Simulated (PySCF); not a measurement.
The aim was a calculation of H₅FO₃Si₂ (SMILES O[Si](O)(F)O[SiH3]), singlet, at a GFN2-xTB geometry with WB97X/6-31G run with PySCF.

The PySCF input:
```python
from pyscf import gto, scf, dft

mol = gto.M(
    atom='''
O     1.288136   -1.323143    0.361199
Si    0.762363    0.137975   -0.042379
O     1.654713    1.273504    0.671417
F     0.895981    0.330575   -1.635431
O    -0.790143    0.278312    0.314683
Si   -2.263719   -0.410376    0.214302
H     2.223692   -1.505999    0.365496
H     1.427057    2.193147    0.569373
H    -2.627147   -0.516354   -1.197635
H    -2.212882   -1.722376    0.853749
H    -3.077223    0.560641    0.942584
''',
    basis='6-31g',
    charge=0,
    spin=0,
    verbose=3,
)

mf = dft.RKS(mol)
mf.xc = 'wb97x'
mf.omega = 0
mf.kernel()
```

Output, abridged:

```
converged SCF energy = -964.865889059432
```

Task: Find the mistake and give the fix.

Result: mf.omega = 0 was set on a range-separated functional. The run ends without an error, but with the wrong result: -964.86589 Eh against -907.37853 Eh for the correct input (-57.49 Eh). Mend: drop the line.
```diff
 mf.xc = 'wb97x'
-mf.omega = 0
 mf.kernel()
```
